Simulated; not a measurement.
The californium ion Cf97+, 1 electrons, occupied as 1s1.

All-electron calculation, scalar-relativistic Kohn-Sham, exchange-only LDA, spin-polarised, spherical densities, point nucleus; open shells are filled with parallel spins first (spin-orbit coupling, left out, can overturn this in heavy ions). Program: a radial shooting solver on a logarithmic mesh with Libxc functionals.

Energy parts (eV):
total: -153683.25
kinetic: 219846.27
electron-nucleus: -373666.74
Hartree: 1072.90
exchange: -935.69

Orbitals (lengths in bohr, moments of r in powers of bohr; <r^-3> diverges for s and p1/2):
| orbital | occ. | eigenvalue (eV) | <r^-3> | <r> | <r^2> |
|---|---|---|---|---|---|
| 1s up | 1 | -152922.2 | - | 0.01225 | 0.0002125 |
| 2s up | 0 | -39497.37 | - | 0.04949 | 0.002916 |
| 2p up | 0 | -34675.15 | 72920 | 0.04621 | 0.002605 |

The highest occupied level is 1s up at -152922 eV. Spin moment in Bohr magnetons: 1. For comparison, the ionisation energy in NIST's Atomic Spectra Database is 153124 eV (theoretical). In exact Kohn-Sham theory the highest level is minus the ionisation energy, but local and semilocal functionals leave it too shallow, through self-interaction and a potential that decays too fast; potentials with the right tail come closer.

Time and hardware: the calculation behind this took 0.03 s on one thread (processor not recorded).
